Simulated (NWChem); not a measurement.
Species: CH8BP; SMILES of its parts BC.P

```xyz
11

B      0.7191    -0.6482     0.0004
H      1.4075    -0.5584    -1.0122
H      1.4070    -0.5583     1.0132
C     -0.4034    -1.8065     0.0003
H      0.1108    -2.7824     0.0003
H     -1.0542    -1.7992    -0.8905
H     -1.0542    -1.7993     0.8911
P     -0.1137     1.1178     0.0003
H     -0.9595     1.4849     1.0793
H     -0.9577     1.4858    -1.0798
H      0.7698     2.2242     0.0015
```
Atoms are numbered in this order, from 1.

All runs: NWChem. Pople sets run with spherical d functions. Structure relaxed at the PBE0/def2-SVP level. Atomic charges in e: unrestrained fits to the electrostatic potential beside Mulliken populations; buried atoms are poorly determined by the fit.

Q: Estimate the computed values for Hartree-Fock/6-31G*. Quantities: ESP B1; Mulliken B1; ESP C4; Mulliken C4; ESP P8; Mulliken P8; relative RMS misfit of the potential (%).

A: 
```yaml
ESP B1: 0.21
Mulliken B1: 0.01
ESP C4: -0.20
Mulliken C4: -0.65
ESP P8: 0.48
Mulliken P8: 0.38
relative RMS misfit of the potential (%): 20
```
